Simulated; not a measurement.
Values are calculated unless marked as measured or tabulated.
The polonium ion Po52+, 32 electrons, occupied as [Ar] 3d10 4s2 4p2 (the NIST ground configuration). Level of theory: non-relativistic Kohn-Sham, LB94 model potential, spin-polarised, spherical densities, point nucleus; open shells are filled with parallel spins first (spin-orbit coupling, left out, can overturn this in heavy ions); relativity is left out, which matters for an element this heavy (a radial shooting solver on a logarithmic mesh with Libxc functionals).

Radial electron density D(r) = 4 pi r^2 rho(r):

r (bohr)   D(r) (e/bohr)   spin D(r)
0.0006734          2.176  -0.0000331
0.0007593          2.727  -0.0000395
0.0008561          3.411  -0.0000464
0.0009653          4.257  -0.0000529
0.001088           5.301  -0.0000579
0.001227           6.584  -0.0000590
0.001384           8.152  -0.0000525
0.001547           9.922  -0.0000339
0.001745           12.20  0.00000940
0.001967           14.94   0.0000931
0.002218           18.21    0.000243
0.002501           22.08    0.000502
0.00282            26.61    0.000934
0.003179           31.85     0.00164
0.003585           37.84     0.00277
0.004042           44.56     0.00456
0.004557           51.98     0.00735
0.005138           59.98      0.0117
0.005793           68.38      0.0182
0.006531           76.92      0.0281
0.007364           85.24      0.0428
0.008303           92.92      0.0643
0.009362           99.49      0.0955
0.01047            104.2       0.136
0.01181            107.4       0.197
0.01331            108.6       0.279
0.01501            107.7       0.387
0.01692            105.3       0.527
0.01908            102.2       0.700
0.02151            99.72       0.902
0.02426            99.15        1.12
0.02735            101.7        1.34
0.03083            108.0        1.53
0.03477            117.8        1.64
0.0392             129.4        1.63
0.0442             140.5        1.45
0.04983            148.1        1.12
0.05618            149.8       0.674
0.06335            144.9       0.244
0.07085            136.0      0.0180
0.07989            125.3       0.141
0.09007            117.9       0.738
0.1016             117.0        1.72
0.1145             122.3        2.74
0.1291             129.2        3.32
0.1456             131.1        3.03
0.1641             122.5        1.90
0.1851             102.9       0.551
0.2086             77.05     -0.0161
0.2352             52.74       0.998
0.2652             35.63        3.49
0.2991             26.46        6.34
0.3372             21.82        8.04
0.3802             17.71        7.79
0.4286             12.56        5.91
0.4794             7.616        3.68
0.5406             3.547        1.74
0.6095             1.272       0.633
0.6872            0.3422       0.173
0.7748           0.06707      0.0345
0.8736          0.009262     0.00487
0.985          0.0008668    0.000467

D(r) has 3 maxima, at r = 0.0134, 0.0544, 0.141 bohr, and minima at 0.0235, 0.0968 bohr, inside which lie 1.95, 11.45 electrons.

The run behind this needed 0.1 s of wall time on one thread (processor not recorded).
